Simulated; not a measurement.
Values are calculated unless marked as measured or tabulated.
Ts0.625+, configuration [Rn] 5f14 6d(3/2: 4, 5/2: 5.375) 7s2 7p5 (fractional occupations, a model configuration).

Level of theory: Dirac Kohn-Sham, LDA (Slater exchange, Perdew-Wang correlation), spin-unpolarised, spherical densities, finite nucleus; open shells fill j = l - 1/2 first; Fermi nuclear charge, rms radius 6.13 fm (estimated from 0.836 A^(1/3) + 0.57 fm) (a radial shooting solver on a logarithmic mesh with Libxc functionals).

Energy parts (hartree):
part                        energy
total                  -53499.7695
kinetic                 80707.1736
electron-nucleus      -152147.1942
Hartree                 18684.5342
exchange-correlation     -744.2831

Orbitals (lengths in bohr, moments of r in powers of bohr; <r^-3> diverges for s and p1/2; r(max) is where P^2 peaks):
orbital   occ.  eigenvalue (hartree)  <r^-3>      <r^4>    r(max)       <r>  small-component weight
1s1/2        2             -7939.795       -  4.676e-08  0.004641  0.008997                2.31e-01
2s1/2        2             -1650.650       -  5.399e-06   0.03166   0.03682                5.77e-02
2p1/2        2             -1617.718       -  2.689e-06   0.01978   0.02802                5.89e-02
2p3/2        4             -1102.859   88040  9.596e-06   0.03281   0.04238                4.26e-02
3s1/2        2             -447.4693       -  0.0001976   0.09204   0.09845                2.03e-02
3p1/2        2             -429.4655       -  0.0001554   0.08296   0.09032                2.06e-02
3p3/2        4             -303.9978   24470  0.0003870    0.1080    0.1159                1.57e-02
3d3/2        4             -273.8563    4450  0.0002302   0.08126   0.09852                1.56e-02
3d5/2        6             -253.7312    2836  0.0002868   0.08721    0.1053                1.47e-02
4s1/2        2             -131.2086       -   0.003693    0.2043    0.2114                8.02e-03
4p1/2        2             -121.9561       -   0.003481    0.1979    0.2061                8.00e-03
4p3/2        4             -85.66181    7323   0.007571    0.2434    0.2523                6.12e-03
4d3/2        4             -70.85158    1315   0.007040    0.2293    0.2431                5.89e-03
4d5/2        6             -65.30418   804.7   0.008407    0.2406    0.2550                5.53e-03
4f5/2        6             -45.92735   222.2   0.006622    0.1951    0.2337                5.17e-03
4f7/2        8             -44.27080   199.2   0.007187    0.1999    0.2392                5.02e-03
5s1/2        2             -36.09030       -    0.05155    0.4046    0.4148                3.14e-03
5p1/2        2             -31.78132       -    0.05479    0.4059    0.4188                3.04e-03
5p3/2        4             -20.99830    2171     0.1169    0.4897    0.5072                2.27e-03
5d3/2        4             -14.62014   358.1     0.1476    0.5022    0.5307                2.02e-03
5d5/2        6             -13.14908   214.2     0.1771    0.5248    0.5557                1.87e-03
5f5/2        6              -5.50885   46.64     0.3143    0.5517    0.6199                1.45e-03
5f7/2        8              -5.17181   41.14     0.3450    0.5633    0.6343                1.39e-03
6s1/2        2              -7.74203       -     0.7909    0.7865    0.8244                1.01e-03
6p1/2        2              -6.06609       -     0.9854    0.8161    0.8660                9.17e-04
6p3/2        4              -3.53430   483.6      2.389     1.001     1.078                6.13e-04
6d3/2        4              -1.50482   59.26      5.571     1.145     1.298                4.21e-04
6d5/2    5.375              -1.26877   33.73      7.263     1.209     1.381                3.72e-04
7s1/2        2              -1.10077       -      21.64     1.673     1.858                2.12e-04
7p1/2        2              -0.66775       -      40.88     1.866     2.143                1.56e-04
7p3/2        3              -0.35040   52.14      145.5     2.483     2.920                7.95e-05

The highest occupied level is 7p3/2 at -9.535 eV. Summed over all electrons, <r^2> = 88.71 bohr^2, which gives a Langevin (diamagnetic) susceptibility term of -70.3 x 10^-6 cm^3/mol. The density falls to 0.001 e/bohr^3 at r = 4.65 bohr.

The calculation behind this needed 0.16 s on one thread (processor not recorded).
